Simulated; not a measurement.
Problem. Species: Lr. Configuration: [Rn] 5f12 7s2 7p3 (not the ground configuration). Method: Dirac Kohn-Sham, PBE, spin-unpolarised, spherical densities, finite nucleus; open shells are shared between the two j in proportion to 2j + 1; Fermi nuclear charge, rms radius 5.95 fm (estimated from 0.836 A^(1/3) + 0.57 fm); computed with a radial shooting solver on a logarithmic mesh with Libxc functionals. Some entries of the table are withheld. Estimate them.

orbital     occ.  eigenvalue (Ry)  r(max) (bohr)
1s1/2          2        -11265.29       0.006496
2s1/2          2        -2202.018        0.04045
2p1/2          2              (1)        0.02771
2p3/2          4              (2)        0.03820
3s1/2          2        -576.2504         0.1151
3p1/2          2        -545.0502         0.1056
3p3/2          4        -426.0318         0.1261
3d3/2          4        -377.0433        0.09607
3d5/2          6        -354.7372         0.1013
4s1/2          2        -157.1882         0.2550
4p1/2          2              (3)         0.2498
4p3/2          4              (4)         0.2882
4d3/2          4              (5)         0.2745
4d5/2          6              (6)         0.2850
4f5/2          6        -50.25287         0.2364
4f7/2          8        -48.64012         0.2408
5s1/2          2        -37.96937         0.5156
5p1/2          2        -31.73505         0.5242
5p3/2          4        -23.01583         0.5994
5d3/2          4        -13.88987         0.6299
5d5/2          6        -12.60457         0.6528
6s1/2          2         -6.42708          1.063
6p1/2          2         -4.44523          1.138
6p3/2          4         -2.91945          1.337
5f5/2    5.14286              (7)         0.7474
5f7/2    6.85714              (8)         0.7626
7s1/2          2         -0.77027          2.555
7p1/2          1         -0.38566          3.036
7p3/2          2         -0.23510          3.666

Solution. 
(1) 2p1/2 eigenvalue (Ry): -2136.038
(2) 2p3/2 eigenvalue (Ry): -1634.055
(3) 4p1/2 eigenvalue (Ry): -142.4385
(4) 4p3/2 eigenvalue (Ry): -109.6993
(5) 4d3/2 eigenvalue (Ry): -86.50823
(6) 4d5/2 eigenvalue (Ry): -80.80346
(7) 5f5/2 eigenvalue (Ry): -2.37207
(8) 5f7/2 eigenvalue (Ry): -2.15901

Cost: the run behind this took 0.22 s (wall time) on one thread (processor not recorded).
